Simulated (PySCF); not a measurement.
Molecule: `InChI=1S/C7H9N/c8-6-7-4-2-1-3-5-7/h1-5H,6,8H2`.

Geometry (Å), atoms numbered from 1 in this order:
```xyz
17

N     2.7530   -0.1228    0.4553
C     1.8364    0.9048   -0.0118
C     0.3891    0.4788   -0.1032
C    -0.1127   -0.1145   -1.2676
C    -1.4260   -0.5766   -1.3286
C    -2.2629   -0.4505   -0.2203
C    -1.7786    0.1421    0.9453
C    -0.4643    0.6020    0.9995
H     2.6937   -0.9356   -0.1566
H     2.4547   -0.4539    1.3719
H     2.1792    1.2499   -1.0011
H     1.9196    1.7738    0.6614
H     0.5371   -0.2096   -2.1432
H    -1.8010   -1.0326   -2.2483
H    -3.2940   -0.8087   -0.2671
H    -2.4308    0.2519    1.8153
H    -0.0918    1.0730    1.9146
```

Geometry PBE0-D3(BJ)/def2-SVP throughout; GIAO in PySCF 2.14.0 with density-fitted response routines, gas phase, one conformer, non-relativistic; equivalent atoms averaged; basis pcSseg-1.

For orientation, PBE gives these absolute shieldings σ: N1 199.2, C4/C8 49.5, C6 50.2, C2 124.7, H14/H16 23.85, H15 23.97, H13/H17 24.06, H11/H12 27.57, H9/H10 30.90 ppm.

A run gave: N1 198.4, C4/C8 61.4, C6 61.9, C2 128.6, H14/H16 24.18, H15 24.29, H13/H17 24.37, H11/H12 27.78, H9/H10 30.99 ppm (absolute shieldings σ).

Q: Which functional was used in that run?
A. mPW1PW91
B. PBE0
C. B3LYP
D. B97-2
E. KT3

A: E. C4/C8 tells them apart best: KT3 gives 61.4, PBE0 gives 51.3, B97-2 gives 53.7, mPW1PW91 gives 50.4, B3LYP gives 45.8 ppm.

Wall-clock times with 17 atoms in the input: mPW1PW91/pcSseg-1 NMR shielding, 16 s; PBE0/pcSseg-1 NMR shielding, 18 s; B3LYP/pcSseg-1 NMR shielding, 18 s; B97-2/pcSseg-1 NMR shielding, 18 s; KT3/pcSseg-1 NMR shielding, 28 s. They ran on one thread (processor not recorded). The times give a sense of scale, and aren't a controlled comparison.
